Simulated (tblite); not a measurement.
C₇H₆N₂.
Z-matrix (Å and degrees, GFN2-xTB geometry), rows numbered from 1:
```
C 
C   1  1.4198
C   2  1.3548  1  120.54
N   3  1.3619  2  119.58  1     0.02
C   4  1.3527  3  132.03  2   179.99
N   5  1.3119  4  111.82  3  -179.91
C   6  1.3441  5  106.91  4     0.00
C   7  1.3855  6  110.11  5    -0.00
C   1  1.3614  2  120.14  3    -0.06
H   1  1.0784  2  119.01  3   179.91
H   2  1.0779  1  119.68  3   180.00
H   3  1.0796  2  123.73  1  -180.00
H   5  1.0715  4  123.39  3     0.13
H   7  1.0710  6  121.39  5   179.96
H   9  1.0785  1  122.07  2  -179.98
```

Computed with GFN2-xTB (tblite): harmonic, unscaled wavenumbers at the GFN2-xTB geometry, gas phase. This tight-binding method is rough: wavenumbers can miss measured ones by several per cent, in bad cases by 10 to 20.

Task: How many normal modes are there?

Result: 15 atoms, non-linear: 3N − 6 = 39.

Task: What is the point group of the computed structure, and how do the modes divide by symmetry?

Result: Cs. The vibrations span 27 a′ + 12 a″.

Task: How many distinct wavenumbers does the calculation give?

Result: 39: Cs has no degenerate species.

Task: How many fundamentals are allowed in the infrared by symmetry?

Result: 39 of 39: in Cs every mode is allowed. All fundamentals are allowed in the Raman spectrum.

Task: Which of the modes above 1550 cm⁻¹ are stretches that can be named?

Result: aromatic C–H 3091, 3097, 3108, 3115, 3174, 3179; not assigned to one kind of bond 1625 cm⁻¹.

Task: Zero-point energy?

Result: Half the sum of the wavenumbers, 25082 cm⁻¹, or 300.0 kJ/mol from 39 modes; those above 1550 cm⁻¹ give 122.0 kJ/mol of it.

Task: Give the mode at 3179.0 cm⁻¹ as a wavelength, a frequency, a period and a quantum of energy.

Result: 3.146 μm, 95.3 THz, 10.5 fs, 394.1 meV or 38.03 kJ/mol.

Task: How are the modes spread over the spectrum?

Result: 1 under 200 cm⁻¹; 5 from 200 to 600 cm⁻¹; 12 from 600 to 1000 cm⁻¹; 14 from 1000 to 1550 cm⁻¹; 1 from 1550 to 2000 cm⁻¹; 6 above 2600 cm⁻¹.

Hardware: an x86-64 server with one thread, shared host. This covers the Hessian and the dipole derivatives.
